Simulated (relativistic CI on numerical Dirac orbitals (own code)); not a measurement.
Computed by Dirac-Coulomb-Breit CI, separate exchange-only KLI orbitals for each configuration, a model potential for QED, unscaled Slater integrals (own radial code, finite nucleus).

The strongest absorption lines from the ground level of an ion, among the configurations computed and to levels below about 140000 eV (vacuum wavelength in Å, gf): 0.0887 (0.0074), 0.0897 (0.013), 0.0916 (0.027), 0.0921 (0.011), 0.0960 (0.072), 0.0973 (0.033), 0.1110 (0.33), 0.1167 (0.22).

**Question.** Which ion is it?
A. Ra LXXXVII
B. Cm XCIII
C. Cn CXI
D. Cm XCV

**Answer.** D. Cm XCV has 2 electrons and the ground level 1s2 1S_0; the strongest line goes to 1s 2p 1P°_1. The pattern of lines fixes the number of electrons, and along that sequence the line energies rise steadily with the charge (about as its square where n changes within one kind of shell, about linearly where n is kept but much faster in heavy ions where fine structure, which grows about as Z⁴, sets the gap, and irregularly where shells cross), which fixes Z. Configurations outside the model, such as inner-shell arrays, can give stronger lines. At this charge energies of transitions that change n are usually good to better than 1 %, and those within a shell (Δn = 0) to a few per cent.

LS names give the leading component of a level, which can be under half, so a name can repeat, a term be missing and a line seem to break the LS rules.

Cost: a run of the calculation behind this needed 1.4 s (wall time) on one thread (processor not recorded).
